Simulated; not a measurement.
Born–Oppenheimer molecular dynamics of ClF2HSi (5 atoms, charge 0, multiplicity 1). It starts from a relaxed structure.

All numbers below come from RKS PBE0-D4/def2-SVP.

```json
{
  "ensemble": "NVT, Nosé–Hoover chain",
  "time step": "0.25 fs",
  "steps asked": "250",
  "set temperature": "400 K",
  "thermostat": "time constant 100 fs, chain length 3 (defaults)",
  "seed": "224319"
}
```

Frames 0.5 fs apart, positions in Å, forces in eV/Å.

Velocities at 12.5 fs (Å/ps):

```
Si -2.27 0.84 -1.68
H -5.47 3.48 14.06
Cl 0.26 -1.24 -0.27
F -0.32 0.88 1.68
F 3.48 0.00 0.56
```

```xyz
5
Properties=species:S:1:pos:R:3:forces:R:3 time_fs=12.5 energy_less_start_eV=0.111 T=114
Si 0.017 0.017 0.034 -0.19 -0.25 -2.10
H 0.025 -0.014 1.470 -0.14 0.08 0.68
Cl 1.948 -0.018 -0.714 -0.71 0.14 0.29
F -0.756 1.348 -0.550 0.63 -1.29 0.57
F -0.703 -1.339 -0.563 0.41 1.33 0.56
5
Properties=species:S:1:pos:R:3:forces:R:3 time_fs=13.0 energy_less_start_eV=0.104 T=134
Si 0.016 0.017 0.033 -0.13 -0.24 -1.87
H 0.022 -0.012 1.478 -0.14 0.08 0.49
Cl 1.948 -0.018 -0.714 -0.73 0.14 0.29
F -0.756 1.348 -0.549 0.61 -1.27 0.55
F -0.701 -1.339 -0.563 0.38 1.30 0.54
5
Properties=species:S:1:pos:R:3:forces:R:3 time_fs=13.5 energy_less_start_eV=0.096 T=152
Si 0.015 0.017 0.032 -0.08 -0.24 -1.62
H 0.019 -0.010 1.487 -0.13 0.08 0.27
Cl 1.948 -0.019 -0.714 -0.74 0.15 0.30
F -0.756 1.348 -0.548 0.59 -1.24 0.53
F -0.700 -1.338 -0.562 0.35 1.26 0.52
5
Properties=species:S:1:pos:R:3:forces:R:3 time_fs=14.0 energy_less_start_eV=0.091 T=167
Si 0.013 0.018 0.030 -0.02 -0.23 -1.35
H 0.016 -0.008 1.496 -0.13 0.07 0.05
Cl 1.948 -0.019 -0.714 -0.75 0.15 0.30
F -0.756 1.348 -0.547 0.57 -1.21 0.50
F -0.698 -1.338 -0.562 0.32 1.22 0.50
5
Properties=species:S:1:pos:R:3:forces:R:3 time_fs=14.5 energy_less_start_eV=0.087 T=177
Si 0.012 0.018 0.029 0.04 -0.23 -1.08
H 0.012 -0.005 1.506 -0.12 0.07 -0.17
Cl 1.948 -0.020 -0.714 -0.75 0.15 0.31
F -0.756 1.348 -0.546 0.55 -1.17 0.47
F -0.696 -1.337 -0.561 0.29 1.17 0.47
5
Properties=species:S:1:pos:R:3:forces:R:3 time_fs=15.0 energy_less_start_eV=0.085 T=182
Si 0.011 0.018 0.028 0.11 -0.22 -0.82
H 0.008 -0.003 1.516 -0.11 0.07 -0.37
Cl 1.948 -0.021 -0.715 -0.76 0.16 0.31
F -0.756 1.348 -0.545 0.52 -1.13 0.44
F -0.694 -1.337 -0.561 0.25 1.12 0.44
5
Properties=species:S:1:pos:R:3:forces:R:3 time_fs=15.5 energy_less_start_eV=0.085 T=183
Si 0.010 0.019 0.026 0.17 -0.20 -0.57
H 0.003 0.000 1.524 -0.10 0.06 -0.55
Cl 1.948 -0.021 -0.715 -0.77 0.16 0.31
F -0.756 1.347 -0.544 0.49 -1.08 0.40
F -0.692 -1.336 -0.560 0.21 1.06 0.41
5
Properties=species:S:1:pos:R:3:forces:R:3 time_fs=16.0 energy_less_start_eV=0.085 T=182
Si 0.009 0.019 0.025 0.24 -0.19 -0.36
H -0.002 0.003 1.531 -0.09 0.06 -0.70
Cl 1.948 -0.022 -0.715 -0.77 0.16 0.31
F -0.755 1.347 -0.542 0.45 -1.03 0.36
F -0.690 -1.335 -0.560 0.17 0.99 0.38
5
Properties=species:S:1:pos:R:3:forces:R:3 time_fs=16.5 energy_less_start_eV=0.086 T=181
Si 0.008 0.019 0.023 0.31 -0.17 -0.16
H -0.006 0.006 1.536 -0.08 0.05 -0.82
Cl 1.947 -0.022 -0.715 -0.77 0.16 0.31
F -0.755 1.346 -0.541 0.42 -0.97 0.32
F -0.688 -1.334 -0.559 0.13 0.92 0.34
5
Properties=species:S:1:pos:R:3:forces:R:3 time_fs=17.0 energy_less_start_eV=0.085 T=181
Si 0.006 0.020 0.021 0.38 -0.15 0.00
H -0.011 0.009 1.540 -0.07 0.04 -0.90
Cl 1.947 -0.023 -0.714 -0.77 0.17 0.31
F -0.754 1.345 -0.540 0.38 -0.90 0.28
F -0.686 -1.332 -0.558 0.08 0.85 0.30
5
Properties=species:S:1:pos:R:3:forces:R:3 time_fs=17.5 energy_less_start_eV=0.084 T=186
Si 0.005 0.020 0.020 0.46 -0.13 0.13
H -0.017 0.012 1.541 -0.06 0.04 -0.94
Cl 1.947 -0.023 -0.714 -0.77 0.17 0.31
F -0.754 1.344 -0.538 0.34 -0.84 0.24
F -0.684 -1.331 -0.557 0.03 0.77 0.26
5
Properties=species:S:1:pos:R:3:forces:R:3 time_fs=18.0 energy_less_start_eV=0.081 T=194
Si 0.004 0.020 0.018 0.53 -0.11 0.23
H -0.022 0.015 1.540 -0.04 0.03 -0.95
Cl 1.946 -0.024 -0.714 -0.77 0.17 0.31
F -0.754 1.343 -0.537 0.29 -0.77 0.19
F -0.682 -1.330 -0.556 -0.02 0.68 0.22
```

Of the whole run (62 fs, mean temperature of the second half 218 K): The conserved energy stayed within 0.023 meV per atom of its start (net change 0.0098 meV per atom), so the integration is sound. The mean temperature of the second half is 46 % below the set value. A run of 0.062 ps of so small a system gives no equilibrium averages.

Time of the run: 6.3 min on 1 thread of Arm Neoverse V2 (shared host), peak memory 0.13 GiB.
